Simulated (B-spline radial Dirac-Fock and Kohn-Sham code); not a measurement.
Elastic scattering of 59.6 keV electrons by the Ds atom

Method: relativistic (Dirac) partial waves in the static field of the Dirac-Fock atom with Furness-McCarthy exchange, without polarisation or absorption potentials. Computed with a B-spline atomic structure program.

Input file task.json (cfg lists n, l and occupation; rrms is the nuclear radius in fm):

```json
{"items": [{
  "Z": 110,
  "q": 0,
  "cfg": [[1, 0, 2], [2, 0, 2], [2, 1, 6], [3, 0, 2], [3, 1, 6], [3, 2, 10], [4, 0, 2], [4, 1, 6], [4, 2, 10], [4, 3, 14], [5, 0, 2], [5, 1, 6], [5, 2, 10], [5, 3, 14], [6, 0, 2], [6, 1, 6], [6, 2, 9], [7, 0, 1]],
  "A": 282,
  "rrms": 6.0522,
  "do": "elastic",
  "energies": [[59600.0, 0]],
  "theta": [0, 0.5, 1, 2, 4, 8, 12, 16, 24, 32, 45, 60, 75, 90, 105, 120, 135, 150, 165, 180]
}]}
```

Run with: `python xray2_run.py task.json out`

```csv
θ (°),dσ/dΩ (a₀²/sr),Sherman function
0,602,0.000
0.5,476,0.000
1,274,0.000
2,79.5,0.000
4,12.4,0.000
8,1.49,0.001
12,0.418,0.001
16,0.168,-0.002
24,0.0477,-0.016
32,0.0183,-0.017
45,0.00543,0.071
60,0.00200,0.243
75,0.00108,0.177
90,0.000792,-0.187
105,0.000710,-0.533
120,0.000713,-0.662
135,0.000750,-0.599
150,0.000793,-0.431
165,0.000824,-0.222
180,0.000836,0.000
```

The total elastic cross section is 1.49 a₀², the first transport cross section 0.0192 a₀² and the second, weighted with (3/2) sin²θ, 0.0362 a₀². The mean deflection is ⟨1 − cos θ⟩ = 0.0129, and 0.31 % of the collisions scatter beyond 90°.

On this grid of angles the cross section has a minimum near 105°.
